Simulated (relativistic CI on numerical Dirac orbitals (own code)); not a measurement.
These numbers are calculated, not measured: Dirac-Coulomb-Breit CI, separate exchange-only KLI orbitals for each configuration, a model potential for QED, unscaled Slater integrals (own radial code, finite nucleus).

The strongest absorption lines from the ground level of an ion, among the configurations computed and to levels below about 1780 eV (vacuum wavelength in Å, gf): 7.2955 (0.97), 7.2976 (2), 7.3170 (1), 18.360 (4.1), 18.673 (4.4), 18.695 (6.3), 24.245 (1.9), 24.286 (1.4).

Problem. Which ion is it?
A. Sg LXII
B. Og LXXII
C. Og LXXVI
D. Og LXXIV

Solution. D. Og LXXIV has 45 electrons and the ground level 4s²4p⁶4d⁹ ²D5/2; the strongest line goes to 4s²4p⁶4d⁸4f ²F°7/2. The pattern of lines fixes the number of electrons, and along that sequence the line energies rise steadily with the charge (about as its square where n changes within one kind of shell, about linearly where n is kept but much faster in heavy ions where fine structure, which grows about as Z⁴, sets the gap, and irregularly where shells cross), which fixes Z. Configurations outside the model, such as inner-shell arrays, can give stronger lines. At this charge energies of transitions that change n are usually good to better than 1 %, and those within a shell (Δn = 0) to a few per cent.

LS names give the leading component of a level, which can be under half, so a name can repeat, a term be missing and a line seem to break the LS rules.

The calculation behind this took 2.8 s of wall time on one thread of Intel Xeon Platinum 8259CL (Skylake/Cascade Lake). The host was shared, so the time is rough.
